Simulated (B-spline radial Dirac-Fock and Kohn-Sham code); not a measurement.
## Photoelectron lines of Lr⁺ at 1660 eV

System: Lr⁺ in the configuration [Rn] 5f14 7s2.

Level of theory: Dirac-Hartree-Slater photoionisation with all multipoles and Dirac-Fock thresholds; a radial finite-basis atomic code. The asymmetry parameter β is from the dipole term alone. Kinetic energies are from the vacuum level.

```
  subshell  electrons  binding (eV)  kinetic (eV)  σ (kb)      β
N3 (4p3/2)          4        1539.6         120.4     112  -0.20
N4 (4d3/2)          4        1208.7         451.3     158   0.09
N5 (4d5/2)          6        1130.8         529.2     251   0.58
N6 (4f5/2)          6         693.7         966.3     405   0.79
N7 (4f7/2)          8         672.3         987.7     516   0.83
   O1 (5s)          2         533.5        1126.5    10.0   1.14
O2 (5p1/2)          2         442.9        1217.1    7.62   0.94
O3 (5p3/2)          4         326.6        1333.4    36.6   1.05
O4 (5d3/2)          4         193.2        1466.8    40.3   0.86
O5 (5d5/2)          6         175.9        1484.1    59.9   1.23
O6 (5f5/2)          6         25.84        1634.2    42.2   1.06
O7 (5f7/2)          8         23.28        1636.7    52.4   1.08
   P1 (6s)          2         88.72        1571.3    2.30   1.25
P2 (6p1/2)          2         58.51        1601.5    1.57   1.15
P3 (6p3/2)          4         39.01        1621.0    5.68   1.15
   Q1 (7s)          2         13.09        1646.9   0.252   1.27
```

Branching ratios of the spin-orbit partners (statistical value in brackets): 4d 1.59 (1.50), 4f 1.27 (1.33), 5p 4.80 (2.00), 5d 1.49 (1.50), 5f 1.24 (1.33), 6p 3.61 (2.00).

Run: 10 s of CPU time on 1 thread of Intel(R) Xeon(R) Platinum 8259CL CPU @ 2.50GHz (shared host), peak memory 0.52 GiB.

Values without a named source are computed, but for edge energies of neutral atoms, which are taken from tables.
